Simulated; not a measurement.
Eu4+, configuration [Xe] 4f5. All-electron calculation, Dirac Kohn-Sham, PBE, spin-unpolarised, spherical densities, finite nucleus; open shells are shared between the two j in proportion to 2j + 1; Fermi nuclear charge, rms radius 5.1115 fm. Program: a radial shooting solver on a logarithmic mesh with Libxc functionals.

Normalised radial functions P(r) = r R(r) (large component), r in bohr:

```
   r/bohr * 4d5/2, o 4f5/2, + 4f7/2 (the largest magnitude, 1.37, reaches the edge; | marks zero, & curves that meet)
0.0007966                             &
 0.001054                             &
 0.001384                             &
 0.001831                             &
 0.002403                             &
 0.003179                             &
 0.004173                             &
 0.005521                             &
 0.007306                             &
 0.009589                             &
  0.01269                             &
  0.01665                             &
  0.02204                             &*
  0.02892                             &*
  0.03827                             & *
  0.05063                             &   *
  0.06646                             &      *
  0.08794                             |&         *
   0.1154                             | &           *
   0.1527                             |   &          *
   0.2005                             |      +o   *
   0.2652                             | *         &
   0.3509                *            |                &
   0.4606     *                       |                    &
   0.6095  *                          |                     &
      0.8        *                    |                   &
    1.059                 *           |              &
    1.389                        *    |         &
    1.838                            *|    o+
    2.432                             * &
    3.193                             *&
    4.224                             &
```

4d5/2: eigenvalue -184.94 eV, 1 radial node at r = 0.275 bohr, <r> = 0.652 bohr, 90 % of the charge inside 0.977 bohr. 4f5/2: eigenvalue -53.134 eV, 0 radial nodes, <r> = 0.819 bohr, 90 % of the charge inside 1.37 bohr. 4f7/2: eigenvalue -52.396 eV, 0 radial nodes, <r> = 0.827 bohr, 90 % of the charge inside 1.38 bohr.

Run time: the calculation behind this needed 0.13 s of wall time on one thread (processor not recorded).
